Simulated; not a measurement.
`COB(C)Br` + `CC(=N)[SiH3]` → `C/N=C(\C)[SiH3]` + `CB(O)Br`  (substitution at a C–O bond)

Gas-phase electronic energies from the program, PBE0-D4/def2-TZVP geometries. CCSD(T)/CBS is the MP2 limit (def2-TZVPP, def2-QZVPP) plus CCSD(T) − MP2 in def2-TZVPP, frozen cores. DFT in def2-TZVPP. B3LYP here is the variant with VWN-RPA as its local correlation; programs differ in this. For Br outer-core shells are correlated without core-valence functions, which leaves a few kJ/mol of doubt a bond. Scalar relativity is left out up to krypton. One conformer a species, not always the lowest.

```json
{"level": "B3LYP-D4", "ΔE (kcal/mol)": "-5.2"}
{"level": "CCSD/def2-TZVPP", "ΔE (kcal/mol)": "-5.7"}
```

**Question.** What does CCSD(T)/CBS give? (Estimate.)

**Answer.** Computed: -5.9 kcal/mol. The listed levels differ from it by 0.7, 0.2 kcal/mol.

Largest T1 diagnostic among the species: 0.012.

In def2-TZVPP, CCSD(T) changes the Hartree–Fock value by −1.8 kcal/mol (the triples alone add −0.2 kcal/mol) and MP2 changes it by −3.0 kcal/mol.

CCSD(T)/CBS has its own doubt, a few kJ/mol and more with outer-core shells, so smaller differences from it don't rank the levels.

Wall times of runs on species here (8 to 14 atoms): PBE0-D4/def2-TZVPP single point (4 runs), 2.4 to 5.5 s each; CCSD(T)/def2-TZVPP single point (4 runs), 67 s to 7.9 min each. They ran on 2 to 4 threads of Arm Neoverse V1 (where recorded). Some hosts were shared, so the times are rough. The program was a development build.
